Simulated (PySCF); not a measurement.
Job file and geometry (Å, from GFN2-xTB) of an NMR shielding run on `c1(=O)ccsc(C=C)c1F`, C7H5FOS, GIAO PBE0/pcSseg-1 NMR shielding, non-relativistic, gas phase in PySCF; density fitting, a coarse starting grid and PySCF grid level 2 are the driver's defaults:

```
$ OMP_NUM_THREADS=1 python probes_run.py task.json out

{"job": {"kind": "nmr", "xc": "PBE0", "basis": "pcSseg-1"}, "charge": 0, "multiplicity": 1}
C     -2.791612    -0.969842     0.219733
C     -1.993181    -0.010041    -0.233002
C     -0.549521     0.009487    -0.072384
S      0.173333    -1.331350     0.780297
C      1.849109    -0.939841     0.757540
C      2.396583     0.147010     0.201200
C      1.665945     1.202662    -0.490356
O      2.220432     2.172625    -0.979038
C      0.211721     1.023053    -0.561170
F     -0.430997     2.017567    -1.206603
H     -3.855484    -0.926632     0.069266
H     -2.412088    -1.826143     0.753039
H     -2.399241     0.838687    -0.765861
H      2.443482    -1.689693     1.257436
H      3.467103     0.290438     0.247990
```

Task: Write the output of this run.

Result: 
```
coarse grid: 14504 points
cycle   1  E = -841.9917483506  dE =  1.974e+00  |g| = 9.533e-01  |ddm| = 4.105e+00
cycle   2  E = -839.0117955437  dE =  2.980e+00  |g| = 2.949e+00  |ddm| = 3.579e+00
cycle   3  E = -842.0665859296  dE = -3.055e+00  |g| = 6.477e-01  |ddm| = 3.386e+00
cycle   4  E = -842.1729993639  dE = -1.064e-01  |g| = 2.070e-01  |ddm| = 7.719e-01
cycle   5  E = -842.1761087464  dE = -3.109e-03  |g| = 1.567e-01  |ddm| = 3.200e-01
cycle   6  E = -842.1828742640  dE = -6.766e-03  |g| = 3.684e-02  |ddm| = 2.147e-01
cycle   7  E = -842.1831995865  dE = -3.253e-04  |g| = 1.194e-02  |ddm| = 5.163e-02
cycle   8  E = -842.1832250528  dE = -2.547e-05  |g| = 3.633e-03  |ddm| = 1.273e-02
cycle   9  E = -842.1832278478  dE = -2.795e-06  |g| = 1.692e-03  |ddm| = 5.528e-03
final grid: 139880 points
cycle  10  E = -842.2632189579  dE = -1.413e-05  |g| = 1.435e-02  |ddm| = 4.167e-02
cycle  11  E = -842.2630909286  dE =  1.280e-04  |g| = 2.915e-02  |ddm| = 4.374e-02
cycle  12  E = -842.2632599040  dE = -1.690e-04  |g| = 3.162e-03  |ddm| = 3.248e-02
cycle  13  E = -842.2632622441  dE = -2.340e-06  |g| = 5.033e-04  |ddm| = 4.096e-03
cycle  14  E = -842.2632622946  dE = -5.055e-08  |g| = 2.655e-04  |ddm| = 8.894e-04
cycle  15  E = -842.2632623140  dE = -1.938e-08  |g| = 6.827e-05  |ddm| = 3.273e-04
cycle  16  E = -842.2632623150  dE = -1.030e-09  |g| = 2.070e-05  |ddm| = 8.049e-05
cycle  17  E = -842.2632623151  dE = -9.345e-11  |g| = 6.917e-06  |ddm| = 3.202e-05
converged SCF energy = -842.2632623151

GIAO shielding tensors (ppm)
atom      isotropic    diamagn.    paramagn.     s11        s22        s33       span
  0 C       60.575     255.369    -194.794    -49.292     59.852    171.166    220.458
  1 C       51.910     248.450    -196.541    -64.148     53.192    166.685    230.834
  2 C       49.858     268.369    -218.511    -24.876     39.457    134.993    159.870
  3 S      402.170    1058.303    -656.133    204.781    467.633    534.095    329.314
  4 C       47.424     263.791    -216.368    -68.235     53.238    157.268    225.503
  5 C       47.313     255.991    -208.678    -43.510     41.242    144.207    187.717
  6 C       12.251     246.459    -234.208    -83.303     13.941    106.115    189.418
  7 O     -246.787     395.472    -642.259   -820.666   -317.911    398.215   1218.881
  8 C       24.281     247.158    -222.877    -46.351     33.501     85.692    132.043
  9 F      289.528     474.856    -185.328    186.089    263.131    419.363    233.274
 10 H       25.776      27.330      -1.554     23.752     24.380     29.194      5.441
 11 H       25.503      32.051      -6.548     22.476     22.955     31.079      8.603
 12 H       24.209      30.689      -6.479     20.598     23.489     28.541      7.943
 13 H       24.374      29.514      -5.140     21.098     23.718     28.305      7.207
 14 H       24.605      28.787      -4.182     22.536     23.478     27.803      5.267
```

Task: Turn these shieldings into chemical shifts. Shifts are taken against calculated references (same method and geometry level): ¹³C (186.93 ppm) and ¹H (31.72 ppm) vs TMS; ³³S (503.73 ppm) against CS2; ¹⁷O (336.08 ppm) against H2O; ¹⁹F (170.95 ppm) vs CFCl3.

Result: Averaging equivalent atoms: C 6: 174.7; C 8: 162.6; C 5: 139.6; C 4: 139.5; C 2: 137.1; C 1: 135.0; C 0: 126.3; S 3: 102; O 7: 582.9; F 9: -118.6; H 12: 7.51; H 13: 7.34; H 14: 7.11; H 11: 6.21; H 10: 5.94 ppm. Unscaled 19F shifts against computed CFCl3 carry errors that often reach 10 to 50 ppm. Unscaled 17O shifts of doubly bonded oxygen tend to come out too high, by tens of ppm or more. Experimental scales use liquid or dissolved standards, which lie at an offset from isolated H2O (liquid H2O: subtract about 36 ppm).

Size and cost of the density-fitted run: 202 basis functions, roughly 100 core-seconds.
